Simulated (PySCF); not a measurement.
Does the answer move with the share of exact exchange?

Species: C₄H₃FSSi.
InChI=1S/C4H3FSSi/c1-2-7(5)4-3-6/h1,4,7H/t7-/m0/s1

Torsions of this conformer, `[CH:1]#[C:2][Si@H:3]([F:4])[CH:5]=[C:6]=[S:7]`: C2–Si3–C5–C6 11°.

PySCF, pcSseg-1 basis, density fitting, gas phase, PBE0-D3(BJ)/def2-SVP geometry. One functional is left out:

```
functional  exact exchange (%)  HOMO energy (eV)  LUMO energy (eV)  dipole moment (D)
     B97-D                   0             -5.95             -3.14              1.560
      BLYP                   0             -5.80             -3.04              1.564
      OPBE                   0             -6.01             -3.18              1.526
     B3LYP                  20             -6.82             -2.53              1.652
 BHandHLYP                  50             -7.95             -1.29              1.736
```

**Question.** Predict the row of PBE0 (25 % exact exchange) by straight lines through the other rows, and check it.

**Answer.** 
```json
{"property": "HOMO energy (eV)", "line": "-6.96", "computed": "-7.07", "computed − line": "-0.11", "B3LYP (20 %), for comparison": "-6.82"}
{"property": "LUMO energy (eV)", "line": "-2.24", "computed": "-2.37", "computed − line": "-0.13", "B3LYP (20 %), for comparison": "-2.53"}
{"property": "dipole moment (D)", "line": "1.649", "computed": "1.669", "computed − line": "+0.020", "B3LYP (20 %), for comparison": "1.652"}
```

Wall times with 10 atoms in the input: PBE0/pcSseg-1 NMR shielding, 13 s; BHandHLYP/pcSseg-1 NMR shielding, 13 s; B3LYP/pcSseg-1 NMR shielding, 13 s; BLYP/pcSseg-1 NMR shielding, 19 s; OPBE/pcSseg-1 NMR shielding, 20 s; B97-D/pcSseg-1 NMR shielding, 20 s. They ran on one thread of Arm Neoverse V1. Each time covers all that its run computed. The hosts were shared with other jobs, which can slow a run.
